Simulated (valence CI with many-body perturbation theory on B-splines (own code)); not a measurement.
## Th²⁷⁺: calculated level list

Calculated by relativistic CI+MBPT: three valence electrons over a frozen Dirac-Fock core [Kr] 4d10 4f14, a basis of 9 s, 9 p, 8 d, 6 f, 3 g, 1 h functions for each j, with the one-electron correlation potential Σ1 (screened to all orders), the two-electron term Σ2, the three-electron term Σ3, Breit, model QED; selected single and double excitations, second order for the rest, scaled by the run's own slope (own B-spline code, finite nucleus).

The last digits are not significant, and no measured levels were compared; by estimate large intervals hold to a few tenths of a per cent, small ones and those within an open d or f shell to about a per cent. The list stops below the first excitations out of the core.

Levels 1 to 7 of 7, with energies above the lowest level, (5s^2 5p1/2) J=1/2. "Leading %" is the weight of the configuration and term that name the level; weights of strongly mixed levels are sums over their largest components and can fall short, so below about 35 % the name and the second component can differ from the true leading terms, or belong to a minority configuration. In the jj column 3d3/2^4 stands for four electrons in 3d with j = 3/2. Lifetimes count E1, E2, E3, M1 and M2 decay at the calculated energies, and are blank where another channel may lead or the interval is too uncertain; long ones can be off by a factor of two.

```
No.  Configuration  Term    J  E (cm⁻¹)  Leading %  Lifetime  Second component             Leading jj
  1          5s²5p   ²P°  1/2         0        100                                 5s^2 5p1/2 (100 %)
  2          5s²5p   ²P°  3/2    489820         99    856 ns                        5s^2 5p3/2 (99 %)
  3          5s5p²    ⁴P  1/2    504450         56   48.6 ps     29 % 5s5p² ²S      5s 5p1/2^2 (98 %)
  4          5s5p²    ⁴P  3/2    932770         91    265 ps      7 % 5s5p² ²D  5s 5p1/2 5p3/2 (99 %)
  5          5s5p²    ²D  5/2    972590         59    105 ps     40 % 5s5p² ⁴P  5s 5p1/2 5p3/2 (98 %)
  6          5s5p²    ²D  3/2   1025100         63   4.02 ps     32 % 5s5p² ²P  5s 5p1/2 5p3/2 (96 %)
  7          5s5p²    ²P  1/2   1032800         70   2.33 ps     28 % 5s5p² ⁴P  5s 5p1/2 5p3/2 (97 %)
```

The ionisation energy to 5s² ¹S0 of the next ion comes out as 851.77 eV (NIST: 870 ± 40 eV (theoretical)). All 7 levels together are meant to be complete up to 1131800 cm⁻¹.

Time and hardware: the run behind this took 81 s (wall time) on one thread of Arm Neoverse V1. The host was shared with other jobs, which can slow a run.
